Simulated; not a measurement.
Reactions of FGeH$_{6}$NSi (`F[SiH2][NH][GeH3]`).

Program: an electronic-structure code. Geometries: PBE0-D4/def2-TZVP. ΔE: electronic, gas phase. CBS: MP2 limit from def2 TZ/QZ plus the TZ coupled-cluster correction, frozen cores. This one scheme is used for every species. DFT in def2-TZVPP. B3LYP here is the variant with VWN-RPA as its local correlation; programs differ in this. Elements past krypton have def2 core potentials. For Ge, Se, Te outer-core shells are correlated without core-valence functions, which leaves a few kJ/mol of doubt a bond. Scalar relativity is left out up to krypton. One conformer a species, not always the lowest.

```tsv
reaction	B2PLYP (kcal/mol)	B3LYP-D4 (kcal/mol)	PBE-D4 (kcal/mol)	CCSD(T)/CBS(def2) (kcal/mol)
`F[SiH2][NH][GeH3]` + `CO[SiH2]S` → `CO[SiH2]S[SiH2]F` + `[NH2][GeH3]`	1.9	0.5	-2.0	1.0
`F[SiH2][NH][GeH3]` + `C[SiH2]N` → `C[SiH2]N[SiH2]F` + `[NH2][GeH3]`	0.1	-0.1	-0.4	0.1
`F[SiH2][NH][GeH3]` + `[GeH3][TeH]` → `[GeH3][Te][GeH3]` + `N[SiH2]F`	-14.4	-15.0	-16.4	-15.0
`F[SiH2][NH][GeH3]` + `N=C1O[SiH2]1` → `[GeH3]/[N]=C1\O[SiH2]1` + `N[SiH2]F`	-1.7	-1.5	-1.3	-0.9
`F[SiH2][NH][GeH3]` + `F[SiH](Cl)Cl` → `F[SiH2][Si](F)(Cl)Cl` + `[NH2][GeH3]`	24.7	22.4	18.4	24.6
`F[SiH2][NH][GeH3]` + H₂O → `O[SiH2][NH][GeH3]` + H–F	12.1	11.8	11.1	11.6
`F[SiH2][NH][GeH3]` + `N[Si](N)(O)Cl` → `Cl[SiH2][NH][GeH3]` + `N[Si](N)(O)F`	-1.4	-1.3	-1.0	-1.5
`F[SiH2][NH][GeH3]` + `CBS` → `CB[S][GeH3]` + `N[SiH2]F`	-7.8	-8.2	-9.5	-7.8
`F[SiH2][NH][GeH3]` + `[SiH3][GeH2][SiH2][GeH2][SiH3]` → `[SiH3][GeH2][SiH2][GeH2][SiH2][GeH3]` + `N[SiH2]F`	-2.8	-5.0	-7.8	-4.4
`F[SiH2][NH][GeH3]` + `OC[SeH]` → `F[SiH2]OC[SeH]` + `[NH2][GeH3]`	-6.3	-6.7	-5.4	-6.2
```

Largest T1 diagnostic: 0.017, for `N=C1O[SiH2]1`.

Wall times of runs on species here (2 to 20 atoms): PBE-D4/def2-TZVPP single point (25 runs), 0.2 to 3.3 s each on 2 to 6 threads, plus one NVIDIA H100 GPU for 3 of the runs; PBE0-D4/def2-TZVP vibrational analysis (21 runs), 0.8 s to 3.2 min each on 2 to 4 threads, plus one NVIDIA H100 GPU for 2 of the runs. They ran on various AMD EPYC, Arm Neoverse and Intel Xeon processors (where recorded). Some hosts and some GPUs were shared with other jobs. The program was a development build.
